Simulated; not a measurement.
Harmonic frequencies (cm⁻¹) at PBE0-D4/def2-TZVP from the program: 92, 107, 199, 254, 565, 586, 614, 686, 808, 842, 930, 959, 1030, 1125, 1172, 1299, 1394, 1430, 1468, 1650, 2517, 2536, 3000, 3081, 3128, 3610, 3701.

Each molecule was computed in one conformer, which needn't be the lowest.

Q: Which molecule is it?
A. `BN(B)C`
B. `BC#CC`
C. `CBBN`
D. `BCBN`

A: C.

Wall times of runs on species here: PBE0-D4/def2-TZVP vibrational analysis (4 runs), 38 s to 2.4 min each. They ran on 2 threads of various AMD EPYC and Arm Neoverse processors. Shared hosts; development build.
